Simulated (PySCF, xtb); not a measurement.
Ga(F)2(Cl)(OH2) (ClF2GaH2O), SMILES O.[F][Ga]([F])[Cl] (of its parts, which are bonded in the computed structure), neutral, multiplicity 1.

xtb 6.7.1 with GFN2-xTB at its own geometry gives an orbital gap of 4.98 eV and a dipole moment of 3.99 D.

Geometry: r2SCAN-D4/def2-SVP. The structure was generated by enumeration; whether it is a known compound was not checked.

Q: What does ωB97X/def2-TZVP run with PySCF give? (Estimate from the structure and the level; the computed values follow.)

A: gap 12.80 eV (levels -11.74 and 1.05 eV), dipole 4.23 D.
